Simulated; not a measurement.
These are B3LYP-D3(BJ)/def2-TZVP values and carry that method's errors. In this run the bonds changed from the drawn structure [c]1c[c]ccc1. No frequencies were computed at this level; a stability line speaks of the orbitals, not of the geometry.

Input:
```yaml
crystal:
  periodic: [false, false, false]
  atoms:
    - { symbol: C, position_ang: [0.906536, 0.855333, 0.005103] }
    - { symbol: C, position_ang: [1.832254, -0.123929, -0.017627] }
    - { symbol: C, position_ang: [0.782815, -0.968846, -0.021331] }
    - { symbol: C, position_ang: [-0.572545, -1.11688, -0.011945] }
    - { symbol: C, position_ang: [-1.276698, 0.086121, 0.012172] }
    - { symbol: C, position_ang: [-0.416772, 1.183541, 0.021301] }
    - { symbol: H, position_ang: [2.89641, -0.195455, -0.028016] }
    - { symbol: H, position_ang: [-1.042892, -2.085349, -0.0222] }
    - { symbol: H, position_ang: [-2.356089, 0.159191, 0.022794] }
    - { symbol: H, position_ang: [-0.753019, 2.206275, 0.039748] }
basis:
  gaussian: { orbitals: def2-tzvp }
hamiltonian:
  xc: b3lyp
  dispersion: d3bj
relax:
  max_steps: 150
```

Output:

```
Functional definition: B3LYP
1256 factors; their error is unknown
mean field evaluation 1: about -6276.0108 eV, gradient 6.1e1 eV
mean field evaluation 2: about -6271.6578 eV, gradient 7.4e1 eV
mean field evaluation 4: about -6285.1177 eV, gradient 6.5e0 eV
mean field evaluation 8: about -6285.2073 eV, gradient 6.0e-1 eV
mean field evaluation 16: about -6285.2079 eV, gradient 1.8e-4 eV
mean field -6285.20785127 eV, -230.9771282673 hartree, gradient 1.9e-5 eV, S^2 0.000000; 0 other end points of the search recorded, 0 dependent functions left out
reference -6285.20811485 eV, -230.9771379536 hartree; 20, 20 occupied and 190, 190 virtual orbitals, 1256 factors
relax step   1: F+E_penalty+E_count = -6285.63968637 eV  Δ(F+E_penalty+E_count) = +0.000e0 eV  max|allowed force component| = 5.303e-1 eV/Å  Δτ_max = 0.0000 Å  (32 SCF iters, accepted)
these checks for a lower state are left out or cut short: starts, cluster_reference, orbital_swaps, neighbouring_geometries, increment
1256 factors; their error is unknown
mean field -6285.21662646 eV, -230.9774507496 hartree, gradient 2.7e-5 eV, S^2 0.000000; 0 other end points of the search recorded, 0 dependent functions left out
reference -6285.21689073 eV, -230.9774604612 hartree; 20, 20 occupied and 190, 190 virtual orbitals, 1256 factors
relax step   2: F+E_penalty+E_count = -6285.64796160 eV  Δ(F+E_penalty+E_count) = -8.275e-3 eV  max|allowed force component| = 1.658e-1 eV/Å  Δτ_max = 0.0112 Å  (35 SCF iters, accepted)
these checks for a lower state are left out or cut short: starts, cluster_reference, orbital_swaps, neighbouring_geometries, increment
1256 factors; their error is unknown
mean field evaluation 32: about -6285.2185 eV, gradient 1.4e-5 eV
mean field -6285.21846141 eV, -230.9775181827 hartree, gradient 1.4e-5 eV, S^2 0.000000; 0 other end points of the search recorded, 0 dependent functions left out
reference -6285.21872602 eV, -230.9775279068 hartree; 20, 20 occupied and 190, 190 virtual orbitals, 1256 factors
relax step   3: F+E_penalty+E_count = -6285.64951322 eV  Δ(F+E_penalty+E_count) = -1.552e-3 eV  max|allowed force component| = 1.184e-1 eV/Å  Δτ_max = 0.0060 Å  (37 SCF iters, accepted)
these checks for a lower state are left out or cut short: starts, cluster_reference, orbital_swaps, neighbouring_geometries, increment
1256 factors; their error is unknown
mean field -6285.22093074 eV, -230.9776089291 hartree, gradient 2.7e-5 eV, S^2 0.000000; 0 other end points of the search recorded, 0 dependent functions left out
reference -6285.22119549 eV, -230.9776186583 hartree; 20, 20 occupied and 190, 190 virtual orbitals, 1256 factors
relax step   4: F+E_penalty+E_count = -6285.65126170 eV  Δ(F+E_penalty+E_count) = -1.748e-3 eV  max|allowed force component| = 2.102e-1 eV/Å  Δτ_max = 0.0142 Å  (33 SCF iters, accepted)
these checks for a lower state are left out or cut short: starts, cluster_reference, orbital_swaps, neighbouring_geometries, increment
1256 factors; their error is unknown
mean field -6285.22503669 eV, -230.9777598197 hartree, gradient 2.5e-5 eV, S^2 0.000000; 0 other end points of the search recorded, 0 dependent functions left out
reference -6285.22530133 eV, -230.9777695451 hartree; 20, 20 occupied and 190, 190 virtual orbitals, 1256 factors
relax step   5: F+E_penalty+E_count = -6285.65482701 eV  Δ(F+E_penalty+E_count) = -3.565e-3 eV  max|allowed force component| = 1.665e-1 eV/Å  Δτ_max = 0.0148 Å  (34 SCF iters, accepted)
these checks for a lower state are left out or cut short: starts, cluster_reference, orbital_swaps, neighbouring_geometries, increment
1256 factors; their error is unknown
mean field -6285.23958323 eV, -230.9782943953 hartree, gradient 1.7e-5 eV, S^2 0.000000; 0 other end points of the search recorded, 0 dependent functions left out
reference -6285.23984677 eV, -230.9783040802 hartree; 20, 20 occupied and 190, 190 virtual orbitals, 1256 factors
relax step   6: F+E_penalty+E_count = -6285.66688077 eV  Δ(F+E_penalty+E_count) = -1.205e-2 eV  max|allowed force component| = 3.847e-1 eV/Å  Δτ_max = 0.0626 Å  (33 SCF iters, accepted)
these checks for a lower state are left out or cut short: starts, cluster_reference, orbital_swaps, neighbouring_geometries, increment
1256 factors; their error is unknown
mean field -6285.24571998 eV, -230.9785199166 hartree, gradient 1.3e-5 eV, S^2 0.000000; 0 other end points of the search recorded, 0 dependent functions left out
reference -6285.24598309 eV, -230.9785295857 hartree; 20, 20 occupied and 190, 190 virtual orbitals, 1256 factors
relax step   7: F+E_penalty+E_count = -6285.67146100 eV  Δ(F+E_penalty+E_count) = -4.580e-3 eV  max|allowed force component| = 9.835e-2 eV/Å  Δτ_max = 0.0292 Å  (33 SCF iters, accepted)
these checks for a lower state are left out or cut short: starts, cluster_reference, orbital_swaps, neighbouring_geometries, increment
1256 factors; their error is unknown
mean field evaluation 64: about -6285.2476 eV, gradient 6.6e-1 eV
mean field -6285.24827086 eV, -230.9786136600 hartree, gradient 1.3e-5 eV, S^2 0.000000; 0 other end points of the search recorded, 0 dependent functions left out
reference -6285.24853378 eV, -230.9786233220 hartree; 20, 20 occupied and 190, 190 virtual orbitals, 1256 factors
relax step   8: F+E_penalty+E_count = -6285.67414500 eV  Δ(F+E_penalty+E_count) = -2.684e-3 eV  max|allowed force component| = 1.940e-2 eV/Å  Δτ_max = 0.0270 Å  (34 SCF iters, accepted)
these checks for a lower state are left out or cut short: starts, cluster_reference, orbital_swaps, neighbouring_geometries, increment
1256 factors; their error is unknown
mean field -6285.24829073 eV, -230.9786143898 hartree, gradient 2.4e-5 eV, S^2 0.000000; 0 other end points of the search recorded, 0 dependent functions left out
reference -6285.24855364 eV, -230.9786240519 hartree; 20, 20 occupied and 190, 190 virtual orbitals, 1256 factors
relax step   9: F+E_penalty+E_count = -6285.67416563 eV  Δ(F+E_penalty+E_count) = -2.063e-5 eV  max|allowed force component| = 4.541e-3 eV/Å  Δτ_max = 0.0027 Å  (34 SCF iters, accepted)
1256 factors; their error is unknown
mean field evaluation 96: about -6285.2483 eV, gradient 9.9e-4 eV
mean field -6285.24829073 eV, -230.9786143898 hartree, gradient 2.4e-5 eV, S^2 0.000000; 1 other end points of the search recorded, 0 dependent functions left out
reference -6285.24855364 eV, -230.9786240519 hartree; 20, 20 occupied and 190, 190 virtual orbitals, 1256 factors
Total energy: -6285.67442854 eV, -230.9942746658 hartree
Atom 0 at     0.867926     0.747061     0.003633 Å, force    -0.000161    -0.001373     0.000952 eV/Å
Atom 1 at     1.887205    -0.127306    -0.017936 Å, force    -0.001305    -0.001421     0.000106 eV/Å
Atom 2 at     0.759444    -0.856761    -0.019437 Å, force     0.000830     0.000392    -0.000574 eV/Å
Atom 3 at    -0.590222    -1.125706    -0.012033 Å, force    -0.000473     0.002144     0.000672 eV/Å
Atom 4 at    -1.302012     0.087864     0.012447 Å, force     0.004541    -0.000787    -0.000714 eV/Å
Atom 5 at    -0.433305     1.194750     0.021536 Å, force    -0.001173    -0.000789    -0.000359 eV/Å
Atom 6 at     2.967326    -0.200347    -0.027768 Å, force     0.000874     0.000555    -0.000432 eV/Å
Atom 7 at    -1.032607    -2.110247    -0.023107 Å, force    -0.000502    -0.000074     0.000271 eV/Å
Atom 8 at    -2.384614     0.160948     0.023051 Å, force    -0.001596     0.000040    -0.000179 eV/Å
Atom 9 at    -0.739141     2.229745     0.039614 Å, force    -0.001035     0.001313     0.000257 eV/Å
Dipole moment:     0.020903    -0.001461    -0.000104 e Å
```

Cost: about 60 core-seconds (a rough figure).
